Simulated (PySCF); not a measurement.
Choosing a molecule for a target property.

Species are written as SMILES; each is one conformer at its optimised geometry, gas phase, non-relativistic unless stated. Electronic properties by PySCF.

Dipoles, sizes and rotational constants follow the conformer. The torsions of the flexible species, by atom-mapped SMILES:
- `[O:1]=[C:2]([OH:3])[C:4]1=[CH:5][C:6]([F:7])([F:8])[O:9]1`: O1–C2–C4–C5 0°, H–O3–C2–O1 0°
- `[CH3:1][NH:2][SiH2:3][C@@H:4]([SiH3:5])[CH:6]([F:7])[F:8]`: C1–N2–Si3–C4 -175°, N2–Si3–C4–Si5 164°, Si3–C4–C6–F7 -63°
- `[CH2:1]=[C:2]([C:3](=[O:4])[OH:5])[C:6]([F:7])([Cl:8])[Cl:9]`: C1–C2–C3–O4 180°, C1–C2–C6–F7 -1°, H–O5–C3–C2 180°
- `[CH2:1]=[CH:2][C:3](=[CH2:4])[C:5](=[CH2:6])[CH2:7][CH2:8][Cl:9]`: C1–C2–C3–C4 175°, C2–C3–C5–C6 -65°, C3–C5–C7–C8 -70°, C5–C7–C8–Cl9 178°
- `[CH3:1][CH2:2][C:3]1=[CH:4][P@H+:5]1[CH3:6]`: C1–C2–C3–C4 -3°

The conformers of `CN=P1(C)CCCCC1` aren't listed.

Task: Wanted: HOMO energy between -10 eV and -7.3 eV (PBE0/pcSseg-1) and HOMO–LUMO gap below 5.6 eV (PBE0/pcSseg-1), at GFN2-xTB geometries. Which candidate meets both?
A. `C=CC(=C)C(=C)CCCl`
B. `C1P(CCCC1)(C)=NC`
C. `C=C(C(=O)O)C(F)(Cl)Cl`
D. `CC1=COC(=O)[C@@H]1C#N`
E. `CCC1=C[P@H+]1C`
F. `O=C(O)C1=CC(F)(F)O1`
G. `[SiH2]([C@@H]([SiH3])C(F)F)NC`

Result: F. Computed values:
```
                      species  HOMO energy  HOMO–LUMO gap
               CCC1=C[P@H+]1C    -13.40 eV        7.86 eV
        C=C(C(=O)O)C(F)(Cl)Cl     -8.51 eV        6.40 eV
          O=C(O)C1=CC(F)(F)O1     -7.90 eV        5.45 eV
        CC1=COC(=O)[C@@H]1C#N     -7.78 eV        6.51 eV
            C=CC(=C)C(=C)CCCl     -6.86 eV        5.78 eV
[SiH2]([C@@H]([SiH3])C(F)F)NC     -6.74 eV        7.24 eV
             C1P(CCCC1)(C)=NC     -5.64 eV        6.68 eV
```

Timing: 7 timed runs behind this (PBE0/pcSseg-1 NMR shielding; inputs of 11 to 25 atoms) took 25 s to 2.4 min of wall time each (median 38 s), on one thread of Arm Neoverse N1 or Intel Xeon at 2.5 GHz (where recorded). Some hosts were shared with other jobs.
